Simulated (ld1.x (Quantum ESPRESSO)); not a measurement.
**Cutoff test, manganese, TM**

```json
{
 "Element": "Mn",
 "Generator": "ld1.x (Quantum ESPRESSO) 7.5",
 "Type": "norm-conserving Troullier–Martins (Kleinman–Bylander form)",
 "Functional": "PBE",
 "Relativity": "scalar-relativistic",
 "Frozen core": "[Ne]",
 "Valence charge": "15",
 "Reference configuration": "3s2 3p6 3d5 4s1 4p0 (charge +1)",
 "Partial waves": "3p (bound): rc 1.40 bohr; 3d (bound): rc 1.75 bohr; 4f channel at 0.05 Ry: rc 1.55 bohr; 3s (bound): rc 1.40 bohr",
 "Local potential": "the s channel",
 "Core correction": "a·sin(br)/r model core, default radius (core density twice the valence density)"
}
```

Occupied shells without a wave of their own: 4s. They enter only through the test configuration that unscreens the potential, and ld1.x also counts them in the model core charge.

The pseudo-atom Hamiltonian at the reference potential is diagonalised in spherical Bessel functions j_l(qr) that vanish at 20 bohr, with q² up to the cutoff. All-electron valence levels (Ry): 3p -4.6179, 4p -0.5287, 3d -1.0957, 3s -6.9164, 4s -0.8730.

Problem. How do the lowest levels (Ry) of each channel move with the cutoff, and are there ghosts?

Solution.

```tsv
cutoff (Ry)	p #1	p #2	p #3	d #1	f #1	f #2	s #1	s #2	Σ f·Δε (mRy)
8	-2.3284	-0.3629	-0.1173	-0.2625	-0.0563	0.0389	-6.4662	-0.8073	18948.6
15	-3.5808	-0.4481	-0.1389	-0.3088	-0.0564	0.0389	-6.8606	-0.9153	10306.1
25	-4.2940	-0.5035	-0.1524	-0.4365	-0.0564	0.0389	-6.8818	-0.9488	5312.4
40	-4.5735	-0.5360	-0.1603	-0.8141	-0.0564	0.0389	-6.9088	-0.9504	1692.0
60	-4.6167	-0.5433	-0.1621	-1.0655	-0.0564	0.0389	-6.9152	-0.9518	161.1
90	-4.6175	-0.5434	-0.1621	-1.0954	-0.0564	0.0389	-6.9161	-0.9520	4.5
120	-4.6179	-0.5436	-0.1621	-1.0955	-0.0564	0.0389	-6.9164	-0.9521	1.3
180	-4.6179	-0.5436	-0.1621	-1.0957	-0.0564	0.0389	-6.9165	-0.9521	0.0
400	-4.6179	-0.5436	-0.1621	-1.0957	-0.0564	0.0389	-6.9165	-0.9521	0.0
```

Result: no extra level below or beside the all-electron valence levels (p, d, f, s tested); 10 mRy is reached at 90 Ry and 1 mRy at 140 Ry.

The potential misses its own reference levels by up to 1.1 eV, so it is not fit for use. ld1.x takes every shell without a wave as core, so the model core holds the 4s electrons as well and exchange and correlation see them twice. This cancels in the reference configuration, but the file is broken for other ones, and its errors say nothing about a proper core correction. Its largest configuration-test error is -2249 meV.

Time and hardware: the run behind this needed 1.2 s of wall time on one thread (processor not recorded).
